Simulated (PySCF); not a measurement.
# MPb for M along the sixth-period p block

PBE0 with double-zeta basis sets in PySCF, for the lowest determinant that a PBE0 search found; no spin–orbit coupling. De refers to high-spin ground-configuration atoms. A positive dipole means M(−)Pb(+).

```json
{"M": "Tl", "basis": "def2-SVP", "state (unpaired electrons)": "quartet (σ ↑, π ↑↑)", "Re (Å)": "2.970", "ωe (cm⁻¹)": "105", "De (eV)": "1.85", "μ (D)": "-1.81"}
{"M": "Pb", "basis": "def2-SVP", "state (unpaired electrons)": "triplet (π ↑↑)", "Re (Å)": "2.891", "ωe (cm⁻¹)": "141", "De (eV)": "2.14", "μ (D)": "n/a"}
{"M": "Bi", "basis": "def2-SVP", "state (unpaired electrons)": "doublet (π ↑)", "Re (Å)": "2.784", "ωe (cm⁻¹)": "154", "De (eV)": "1.97", "μ (D)": "1.45"}
{"M": "At", "basis": "def2-SVP", "state (unpaired electrons)": "doublet (π ↑)", "Re (Å)": "2.903", "ωe (cm⁻¹)": "140", "De (eV)": "2.75", "μ (D)": "2.97"}
```

The shortest bond is that of BiPb (2.784 Å), the longest that of TlPb (2.970 Å).

The state changes along the series, so neighbouring rows are not always alike in their bonding.

Spin–orbit coupling is left out, which matters for elements this heavy, above all for dissociation energies. States were picked by a PBE0 search and need not be the measured ground states.
